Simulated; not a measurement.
Xe, configuration [Xe]. Calculated with a radial shooting solver on a logarithmic mesh with Libxc functionals: Dirac Kohn-Sham, exchange-only PBE, spin-unpolarised, spherical densities, finite nucleus; Fermi nuclear charge, rms radius 4.7859 fm.

Normalised radial functions P(r) = r R(r) (large component), r in bohr:

r,4p3/2,4d3/2,5p1/2
0.00391,0.0123,0.0002,0.0071
0.006023,0.0270,0.0006,0.0134
0.009277,0.0577,0.0019,0.0253
0.01429,0.1172,0.0060,0.0470
0.02201,0.2204,0.0182,0.0822
0.0339,0.3654,0.0521,0.1280
0.05222,0.4873,0.1354,0.1597
0.08044,0.4092,0.3032,0.1186
0.1229,-0.0407,0.5331,-0.0406
0.1893,-0.6469,0.6430,-0.2218
0.2916,-0.5401,0.2774,-0.1314
0.4492,0.5787,-0.5769,0.2491
0.692,1.3170,-1.1674,0.3023
1.066,0.8154,-0.9077,-0.2578
1.642,0.1878,-0.3412,-0.7264
2.529,0.0135,-0.0570,-0.6186
3.895,0.0002,-0.0032,-0.2677
6,0.0000,0.0000,-0.0596

4p3/2: eigenvalue -136.18 eV, 2 radial nodes at r = 0.120, 0.369 bohr, <r> = 0.774 bohr, 90 % of the charge inside 1.13 bohr. 4d3/2: eigenvalue -59.355 eV, 1 radial node at r = 0.341 bohr, <r> = 0.871 bohr, 90 % of the charge inside 1.32 bohr. 5p1/2: eigenvalue -8.140 eV, 3 radial nodes at r = 0.113, 0.343, 0.901 bohr, <r> = 2.26 bohr, 90 % of the charge inside 3.41 bohr.

Run time: the calculation behind this took 0.17 s (wall time) on one thread (processor not recorded).
